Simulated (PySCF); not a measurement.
Ga2(mu-OMe)2(Cl)4 (C₂H₆Cl₄Ga₂O₂), SMILES [Cl][Ga]([Cl])[O]C.[Cl][Ga]([O]C)[Cl] (of the two monomers; the molecule is their bridged dimer), neutral, multiplicity 1.

Coordinates come from a r2SCAN-D4/def2-SVP optimisation. The isomer is the one that the SMILES or the coordinates give; other isomers of the formula were not compared. The values are those of a single conformer.

Computed with PBE/def2-SVP (PySCF).

Symmetry labels are those of the subgroup C2h that the program uses (full group C2h).

**Question.** List the valence orbital energies around the gap with their symmetry. (The exact figures need the calculation; the answer reports its results.)

**Answer.** 
```
orbital  symmetry  energy (eV)
-------  --------  -----------
HOMO−7         Bu        -7.84
HOMO−6         Ag        -7.80
HOMO−5         Bg        -7.79
HOMO−4         Au        -7.75
HOMO−3         Ag        -7.63
HOMO−2         Au        -7.63
HOMO−1         Bg        -7.48
HOMO           Bu        -7.44
LUMO           Ag        -2.09
LUMO+1         Au        -1.08
LUMO+2         Bu        -0.68
LUMO+3         Ag         0.64
```
